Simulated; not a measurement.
Isolated molecules relaxed with PBE0-D4/def2-TZVP; ΔE leaves out vibrations. CCSD(T)/CBS is the MP2 limit (def2-TZVPP, def2-QZVPP) plus CCSD(T) − MP2 in def2-TZVPP, frozen cores. This one scheme is used for every species. Functionals use def2-TZVPP. B3LYP here is the variant with VWN-RPA as its local correlation; programs differ in this. Each species was taken in one conformer, which may not be the lowest.

Consider the cleavage of the Si–Si bond: `C=C[SiH2][Si](O)(O)F` + H–F → `O[Si](O)(F)F` + `C=C[SiH3]`.

```json
{"level": "PBE-D4", "ΔE (kJ/mol)": "-136.7", "difference from CCSD(T)/CBS": "27.1"}
{"level": "PBE0-D4", "ΔE (kJ/mol)": "-147.6", "difference from CCSD(T)/CBS": "16.2"}
{"level": "PBE0", "ΔE (kJ/mol)": "-156.2", "difference from CCSD(T)/CBS": "7.6"}
{"level": "B3LYP", "ΔE (kJ/mol)": "-174.1", "difference from CCSD(T)/CBS": "-10.3"}
{"level": "SCS-MP2/def2-TZVPP", "ΔE (kJ/mol)": "-176.0", "difference from CCSD(T)/CBS": "-12.2"}
{"level": "CCSD/def2-TZVPP", "ΔE (kJ/mol)": "-172.8", "difference from CCSD(T)/CBS": "-9.0"}
{"level": "CCSD(T)/def2-TZVPP", "ΔE (kJ/mol)": "-166.7", "difference from CCSD(T)/CBS": "-2.9"}
{"level": "HF/def2-QZVPP", "ΔE (kJ/mol)": "-208.7", "difference from CCSD(T)/CBS": "-44.9"}
{"level": "SCS-MP2/def2-QZVPP", "ΔE (kJ/mol)": "-175.5", "difference from CCSD(T)/CBS": "-11.7"}
{"level": "HF/CBS(def2)", "ΔE (kJ/mol)": "-209.1", "difference from CCSD(T)/CBS": "-45.3"}
{"level": "CCSD(T)/CBS", "ΔE (kJ/mol)": "-163.8", "difference from CCSD(T)/CBS": "0"}
```

Largest T1 diagnostic among the species: 0.013.

In def2-TZVPP, CCSD(T) changes the Hartree–Fock value by +39.0 kJ/mol (the triples alone add +6.1 kJ/mol) and MP2 changes it by +36.2 kJ/mol. From PBE to PBE0 (25 % exact exchange), in def2-TZVPP and without D4, ΔE moves by −10.3 kJ/mol.

CCSD(T)/CBS has its own doubt, a few kJ/mol and more with outer-core shells, so smaller differences from it don't rank the levels.

Wall times of runs on species here (2 to 14 atoms): CCSD(T)/def2-QZVPP single point, 0.75 s on 2 threads; PBE0-D4/def2-TZVPP single point (4 runs), 0.15 to 5.5 s each on 2 threads, plus one NVIDIA H100 GPU for one of the runs; CCSD(T)/def2-TZVPP single point (4 runs), 0.25 s to 2.5 min each on 2 threads, plus one NVIDIA H100 GPU for one of the runs; PBE0-D4/def2-TZVP vibrational analysis (3 runs), 1.2 s to 2.1 min each on 2 threads. The processor was AMD EPYC 7R13 (where recorded). Some hosts and some GPUs were shared, so the times are rough. The program was a development build.
